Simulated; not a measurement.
Relaxation of GeCl3(OH) (start shape: square pyramidal with the centre at the apex). Method: PBE0/def2-TZVP, restricted.

Input:
```yaml
crystal:
  periodic: [false, false, false]
  atoms:
    - { symbol: Ge, position_ang: [0.0, 0.3438, 0.6058] }
    - { symbol: Cl, position_ang: [1.953, 0.3438, -0.3049] }
    - { symbol: Cl, position_ang: [0.0, 2.2968, -0.3049] }
    - { symbol: Cl, position_ang: [-1.953, 0.3438, -0.3049] }
    - { symbol: O, position_ang: [0.0, -1.2925, -0.1572] }
    - { symbol: H, position_ang: [0.0, -2.0356, 0.4663] }
basis:
  gaussian: { orbitals: def2-TZVP }
hamiltonian:
  xc: pbe0
magnetization:
  spin_polarized: false
relax:
  f_tol: 0.004
  max_steps: 150
  escape_saddle: false
```

Output:

```
[...]
relax step   6: F+E_penalty+E_count = -96132.59561550 eV  Δ(F+E_penalty+E_count) = -3.242e-1 eV  max|allowed force component| = 1.222e0 eV/Å  Δτ_max = 0.1974 Å  (38 SCF iters, accepted)
these checks for a lower state are left out or cut short: starts, cluster_reference, orbital_swaps, neighbouring_geometries, increment
integrals: 0.16 GiB planned
1400 factors; their error is unknown
mean field: 1.44 GiB planned
mean field evaluation 96: about -96132.9861 eV, gradient 2.3e-1 eV
mean field -96132.98610258 eV, -3532.8220779914 hartree, gradient 8.1e-6 eV, S^2 0.000000; 0 other end points of the search recorded, 0 dependent functions left out
the calculation of the forces begins
reference -96132.98613091 eV, -3532.8220790325 hartree; 46, 46 occupied and 150, 150 virtual orbitals, 1400 factors
relax step   7: F+E_penalty+E_count = -96132.98610258 eV  Δ(F+E_penalty+E_count) = -3.905e-1 eV  max|allowed force component| = 1.335e0 eV/Å  Δτ_max = 0.1965 Å  (39 SCF iters, accepted)
these checks for a lower state are left out or cut short: starts, cluster_reference, orbital_swaps, neighbouring_geometries, increment
integrals: 0.16 GiB planned
1400 factors; their error is unknown
mean field: 1.45 GiB planned
mean field -96133.44963668 eV, -3532.8391125556 hartree, gradient 2.6e-5 eV, S^2 0.000000; 0 other end points of the search recorded, 0 dependent functions left out
the calculation of the forces begins
reference -96133.44966483 eV, -3532.8391135900 hartree; 46, 46 occupied and 150, 150 virtual orbitals, 1400 factors
relax step   8: F+E_penalty+E_count = -96133.44963668 eV  Δ(F+E_penalty+E_count) = -4.635e-1 eV  max|allowed force component| = 1.104e0 eV/Å  Δτ_max = 0.1945 Å  (32 SCF iters, accepted)
these checks for a lower state are left out or cut short: starts, cluster_reference, orbital_swaps, neighbouring_geometries, increment
integrals: 0.16 GiB planned
1400 factors; their error is unknown
mean field: 1.45 GiB planned
mean field -96133.86339894 eV, -3532.8543180379 hartree, gradient 2.5e-5 eV, S^2 0.000000; 0 other end points of the search recorded, 0 dependent functions left out
the calculation of the forces begins
reference -96133.86342737 eV, -3532.8543190828 hartree; 46, 46 occupied and 150, 150 virtual orbitals, 1400 factors
relax step   9: F+E_penalty+E_count = -96133.86339894 eV  Δ(F+E_penalty+E_count) = -4.138e-1 eV  max|allowed force component| = 9.352e-1 eV/Å  Δτ_max = 0.2000 Å  (32 SCF iters, accepted)
these checks for a lower state are left out or cut short: starts, cluster_reference, orbital_swaps, neighbouring_geometries, increment
integrals: 0.16 GiB planned
1400 factors; their error is unknown
mean field: 1.45 GiB planned
mean field -96134.19220418 eV, -3532.8664014078 hartree, gradient 2.0e-5 eV, S^2 0.000000; 0 other end points of the search recorded, 0 dependent functions left out
the calculation of the forces begins
reference -96134.19223266 eV, -3532.8664024542 hartree; 46, 46 occupied and 150, 150 virtual orbitals, 1400 factors
relax step  10: F+E_penalty+E_count = -96134.19220418 eV  Δ(F+E_penalty+E_count) = -3.288e-1 eV  max|allowed force component| = 6.505e-1 eV/Å  Δτ_max = 0.2000 Å  (31 SCF iters, accepted)
these checks for a lower state are left out or cut short: starts, cluster_reference, orbital_swaps, neighbouring_geometries, increment
integrals: 0.16 GiB planned
1400 factors; their error is unknown
mean field: 1.46 GiB planned
mean field evaluation 128: about -96134.3866 eV, gradient 3.2e-1 eV
mean field -96134.38706596 eV, -3532.8735624460 hartree, gradient 1.5e-5 eV, S^2 0.000000; 0 other end points of the search recorded, 0 dependent functions left out
the calculation of the forces begins
reference -96134.38709436 eV, -3532.8735634899 hartree; 46, 46 occupied and 150, 150 virtual orbitals, 1400 factors
relax step  11: F+E_penalty+E_count = -96134.38706596 eV  Δ(F+E_penalty+E_count) = -1.949e-1 eV  max|allowed force component| = 3.699e-1 eV/Å  Δτ_max = 0.2000 Å  (31 SCF iters, accepted)
these checks for a lower state are left out or cut short: starts, cluster_reference, orbital_swaps, neighbouring_geometries, increment
integrals: 0.16 GiB planned
1400 factors; their error is unknown
mean field: 1.46 GiB planned
mean field -96134.44646715 eV, -3532.8757453996 hartree, gradient 1.5e-5 eV, S^2 0.000000; 0 other end points of the search recorded, 0 dependent functions left out
the calculation of the forces begins
reference -96134.44649535 eV, -3532.8757464359 hartree; 46, 46 occupied and 150, 150 virtual orbitals, 1400 factors
relax step  12: F+E_penalty+E_count = -96134.44646715 eV  Δ(F+E_penalty+E_count) = -5.940e-2 eV  max|allowed force component| = 4.585e-1 eV/Å  Δτ_max = 0.1950 Å  (31 SCF iters, accepted)
these checks for a lower state are left out or cut short: starts, cluster_reference, orbital_swaps, neighbouring_geometries, increment
integrals: 0.16 GiB planned
1400 factors; their error is unknown
mean field: 1.46 GiB planned
mean field -96134.45933374 eV, -3532.8762182379 hartree, gradient 8.4e-6 eV, S^2 0.000000; 0 other end points of the search recorded, 0 dependent functions left out
the calculation of the forces begins
reference -96134.45936189 eV, -3532.8762192725 hartree; 46, 46 occupied and 150, 150 virtual orbitals, 1400 factors
relax step  13: F+E_penalty+E_count = -96134.45933374 eV  Δ(F+E_penalty+E_count) = -1.287e-2 eV  max|allowed force component| = 1.877e-1 eV/Å  Δτ_max = 0.0249 Å  (32 SCF iters, accepted)
these checks for a lower state are left out or cut short: starts, cluster_reference, orbital_swaps, neighbouring_geometries, increment
integrals: 0.16 GiB planned
1400 factors; their error is unknown
mean field: 1.46 GiB planned
mean field -96134.46664736 eV, -3532.8764870085 hartree, gradient 9.1e-6 eV, S^2 0.000000; 0 other end points of the search recorded, 0 dependent functions left out
the calculation of the forces begins
reference -96134.46667541 eV, -3532.8764880394 hartree; 46, 46 occupied and 150, 150 virtual orbitals, 1400 factors
relax step  14: F+E_penalty+E_count = -96134.46664736 eV  Δ(F+E_penalty+E_count) = -7.314e-3 eV  max|allowed force component| = 1.313e-1 eV/Å  Δτ_max = 0.0563 Å  (30 SCF iters, accepted)
these checks for a lower state are left out or cut short: starts, cluster_reference, orbital_swaps, neighbouring_geometries, increment
integrals: 0.16 GiB planned
1400 factors; their error is unknown
mean field: 1.46 GiB planned
mean field evaluation 160: about -96134.4680 eV, gradient 2.3e-1 eV
mean field -96134.46809128 eV, -3532.8765400716 hartree, gradient 8.8e-6 eV, S^2 0.000000; 0 other end points of the search recorded, 0 dependent functions left out
the calculation of the forces begins
reference -96134.46811937 eV, -3532.8765411038 hartree; 46, 46 occupied and 150, 150 virtual orbitals, 1400 factors
relax step  15: F+E_penalty+E_count = -96134.46809128 eV  Δ(F+E_penalty+E_count) = -1.444e-3 eV  max|allowed force component| = 3.618e-2 eV/Å  Δτ_max = 0.0153 Å  (33 SCF iters, accepted)
these checks for a lower state are left out or cut short: starts, cluster_reference, orbital_swaps, neighbouring_geometries, increment
integrals: 0.16 GiB planned
1400 factors; their error is unknown
mean field: 1.46 GiB planned
mean field -96134.46815997 eV, -3532.8765425959 hartree, gradient 8.7e-6 eV, S^2 0.000000; 0 other end points of the search recorded, 0 dependent functions left out
the calculation of the forces begins
reference -96134.46818806 eV, -3532.8765436282 hartree; 46, 46 occupied and 150, 150 virtual orbitals, 1400 factors
relax step  16: F+E_penalty+E_count = -96134.46815997 eV  Δ(F+E_penalty+E_count) = -6.869e-5 eV  max|allowed force component| = 2.605e-3 eV/Å  Δτ_max = 0.0034 Å  (34 SCF iters, accepted)
integrals: 0.16 GiB planned
1400 factors; their error is unknown
mean field: 1.46 GiB planned
mean field evaluation 192: about -96134.4682 eV, gradient 4.3e-5 eV
mean field -96134.46815997 eV, -3532.8765425959 hartree, gradient 4.3e-5 eV, S^2 0.000000; 1 other end points of the search recorded, 0 dependent functions left out
the calculation of the forces begins
reference -96134.46818806 eV, -3532.8765436282 hartree; 46, 46 occupied and 150, 150 virtual orbitals, 1400 factors
Total energy: -96134.46818806 eV, -3532.8765436282 hartree
Atom 0 at     0.000000     0.203381    -0.253942 Å, force    -0.000000    -0.000981    -0.000193 eV/Å
Atom 1 at     1.720787     0.422920    -1.466576 Å, force    -0.001292    -0.000625     0.000635 eV/Å
Atom 2 at    -0.000000     1.679279     1.279669 Å, force     0.000000    -0.001216     0.000330 eV/Å
Atom 3 at    -1.720787     0.422920    -1.466576 Å, force     0.001292    -0.000625     0.000635 eV/Å
Atom 4 at     0.000000    -1.385581     0.473248 Å, force    -0.000000     0.002605    -0.000565 eV/Å
Atom 5 at    -0.000000    -1.342820     1.434376 Å, force    -0.000000     0.000841    -0.000841 eV/Å
Dipole moment:    -0.000000    -0.033314     0.302501 e Å
```

Vibrations at the relaxed geometry, end of the output:

```
the calculation of the forces begins
reference -96134.46811843 eV, -3532.8765410696 hartree; 46, 46 occupied and 150, 150 virtual orbitals, 1400 factors
WARN: phonons: modes at or below zero, which the zero-point energy, F, S and C_V leave out: 1, the lowest at -101.67 cm⁻¹ …
Total energy: -96134.46819913 eV, -3532.8765440349 hartree
Atom 0 at     0.000000     0.203381    -0.253942 Å, force    -0.000000    -0.001103    -0.000564 eV/Å
Atom 1 at     1.720787     0.422920    -1.466576 Å, force    -0.001123    -0.000644     0.000818 eV/Å
Atom 2 at     0.000000     1.679279     1.279670 Å, force    -0.000000    -0.001097     0.000396 eV/Å
Atom 3 at    -1.720787     0.422920    -1.466576 Å, force     0.001123    -0.000644     0.000818 eV/Å
Atom 4 at     0.000000    -1.385581     0.473248 Å, force    -0.000000     0.002631    -0.000653 eV/Å
Atom 5 at     0.000000    -1.342820     1.434376 Å, force     0.000000     0.000857    -0.000815 eV/Å
Dipole moment:     0.000000    -0.033317     0.302501 e Å
Vibrations: -101.67 136.74 145.57 173.97 208.58 219.39 411.46 456.37 464.21 751.90 932.92 3875.79 cm⁻¹, zero-point energy 0.482107 eV
```

Outcome: the intended bonds are there, in a shape that is tetrahedral; first-order saddle, 102i cm⁻¹. The symmetry of the start probably held the run here. Following the imaginary mode down leads 0.17 kcal/mol lower, to a minimum (same bonds, tetrahedral; Cs). Bonds are judged by distance (1.2 times the sum of covalent radii, 1.32 for bridging hydrogen, 1.5 where pieces are held stiffly; atoms across a flat four-ring of two O, N, S or halogen bridges, and doubly bridged s-block atoms, are not joined).
